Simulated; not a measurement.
Isoelectronic series with 13 electrons, all held in the configuration [Ne] 3s2 3p1, which need not be the ground one along the series. Calculated with a radial shooting solver on a logarithmic mesh with Libxc functionals: scalar-relativistic Kohn-Sham, r2SCAN, spin-unpolarised, spherical densities, finite nucleus; meta-GGA in the generalised Kohn-Sham scheme; Fermi nuclear charge, rms radius of each element as measured or else 0.836 A^(1/3) + 0.57 fm. Total energies (hartree) and mean radii <r> (bohr):

ion    E (hartree)      3p      3s       2p       2s
Al      -242.78168   3.393   2.580   0.6019   0.6233
Ar5+    -521.33355   1.285   1.225   0.3734   0.4106
V10+    -910.61813  0.8325  0.8270   0.2708   0.3048
Ni15+  -1411.90537  0.6191  0.6265   0.2122   0.2417
As20+  -2027.06791  0.4932  0.5041   0.1743   0.1997
Sr25+  -2758.48920  0.4097  0.4212   0.1477   0.1696
Tc30+  -3609.08218  0.3501  0.3610   0.1280   0.1471
Cd35+  -4582.34782  0.3054  0.3153   0.1127   0.1294
I40+   -5682.45289  0.2705  0.2792   0.1006   0.1152
Ce45+   -6914.3206  0.2424  0.2499  0.09065   0.1035
Eu50+   -8283.7306  0.2194  0.2257  0.08240  0.09365
Er55+   -9797.5712  0.2001  0.2052  0.07540  0.08521
Ta60+  -11463.9636  0.1838  0.1875  0.06940  0.07787
Pt65+  -13292.5752  0.1696  0.1722  0.06417  0.07141
Bi70+  -15294.9323  0.1573  0.1586  0.05959  0.06565
Ra75+  -17484.6823  0.1465  0.1465  0.05552  0.06047
Np80+  -19879.6139  0.1368  0.1356  0.05189  0.05576
Cf85+  -22499.9127  0.1282  0.1257  0.04862  0.05143
Lr90+  -25371.8494  0.1204  0.1166  0.04566  0.04742
Hs95+  -28529.9712  0.1134  0.1081  0.04296  0.04367

Cost: 20 timed runs behind this took 0.05 to 0.06 s of wall time each (median 0.05 s), on one thread (processor not recorded).
